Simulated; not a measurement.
`N=C(F)[SiH2][GeH3]` + `N=C(F)S` → `N=C(F)[S][GeH3]` + `N=C(F)[SiH3]`  (cleavage of the Ge–Si bond)

Calculated with an electronic-structure code (gas phase, PBE0-D4/def2-TZVP geometries, no zero-point term in ΔE). CCSD(T)/CBS is the MP2 limit (def2-TZVPP, def2-QZVPP) plus CCSD(T) − MP2 in def2-TZVPP, frozen cores. DFT in def2-TZVPP. B3LYP here is the variant with VWN-RPA as its local correlation; programs differ in this. For Ge outer-core shells are correlated without core-valence functions, which leaves a few kJ/mol of doubt a bond. Scalar relativity is left out up to krypton. Each species was taken in one conformer, which may not be the lowest.

CCSD(T)/CBS gives -27.5 kJ/mol.

Q: Another level gave -27.4 kJ/mol. Which?
A. PBE0-D4/def2-TZVPP
B. B3LYP/def2-TZVPP
C. BHLYP-D4/def2-TZVPP
D. HF/def2-TZVPP

A: B. B3LYP -27.4, HF/def2-TZVPP -38.2, PBE0-D4 -21.9, BHLYP-D4 -31.8 kJ/mol.

Largest T1 diagnostic among the species: 0.014.

At CCSD(T), def2-SVP lies −7.4 kJ/mol from the extrapolated value and def2-TZVPP −0.8 kJ/mol. In def2-TZVPP, CCSD(T) changes the Hartree–Fock value by +9.9 kJ/mol (the triples alone add −0.1 kJ/mol) and MP2 changes it by +4.3 kJ/mol.

CCSD(T)/CBS has its own doubt, a few kJ/mol and more with outer-core shells, so smaller differences from it don't rank the levels.

Wall times of runs on species here (6 to 11 atoms): BHLYP-D4/def2-TZVPP single point (4 runs), 1.2 to 3 s each; PBE0-D4/def2-TZVP vibrational analysis (4 runs), 33 s to 2.4 min each. They ran on 2 to 4 threads of various AMD EPYC, Arm Neoverse and Intel Xeon processors (where recorded). Some hosts were shared, so the times are rough. The program was a development build.
